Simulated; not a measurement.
Reactions of C2H6BCl (`CB(C)Cl`).

Isolated molecules relaxed with PBE0-D4/def2-TZVP; ΔE leaves out vibrations. CCSD(T)/CBS adds triple-zeta CCSD(T) − MP2 to the extrapolated MP2 energy (def2 sets, frozen cores). This one scheme is used for every species. Functionals use def2-TZVPP. For Ga outer-core shells are correlated without core-valence functions, which leaves a few kJ/mol of doubt a bond. Scalar relativity is left out up to krypton. One conformer a species, not always the lowest.

| reaction | B2PLYP (kcal/mol) | ωB97X-V (kcal/mol) | CCSD(T)/CBS(def2) (kcal/mol) |
| --- | --- | --- | --- |
| `CB(C)Cl` + silanol → `CB(C)O[SiH3]` + HCl | -8.1 | -8.2 | -8.4 |
| `CB(C)Cl` + H₂S → `CB(C)S` + HCl | 3.3 | 3.4 | 2.7 |
| `CB(C)Cl` + NH₃ → `CB(C)N` + HCl | -6.9 | -6.4 | -6.5 |
| `CB(C)Cl` + `[OH][Ga]([F])[F]` → `C[O][Ga]([F])[F]` + `CBCl` | 26.2 | 26.2 | 27.5 |
| `CB(C)Cl` + HCl → `CB(Cl)Cl` + CH₄ | -21.1 | -20.2 | -20.1 |
| `CB(C)Cl` + `N=C=O` → `CB(Cl)N=C=O` + CH₄ | -25.9 | -24.4 | -24.5 |
| `CB(C)Cl` + `[SiH3]N[SiH3]` → `CB(Cl)N([SiH3])[SiH3]` + CH₄ | -24.7 | -25.1 | -26.3 |
| `CB(C)Cl` + acetic acid → `CB(Cl)OC(C)=O` + CH₄ | -23.7 | -23.0 | -23.4 |
| `CB(C)Cl` + H₂ → `CBCl` + CH₄ | -5.3 | -4.0 | -3.6 |
| `CB(C)Cl` + ethanol → `CCOB(C)Cl` + CH₄ | -35.4 | -34.6 | -34.8 |

Largest T1 diagnostic: 0.018, for `N=C=O`.

Wall times of runs on species here: PBE0-D4/def2-TZVP vibrational analysis (20 runs), 0.15 s to 5.7 min each. They ran on 2 to 4 threads of AMD EPYC 7R13 or Arm Neoverse V1 (where recorded), plus one NVIDIA H100 GPU for one of the runs. Some shared hosts and GPUs; development build.
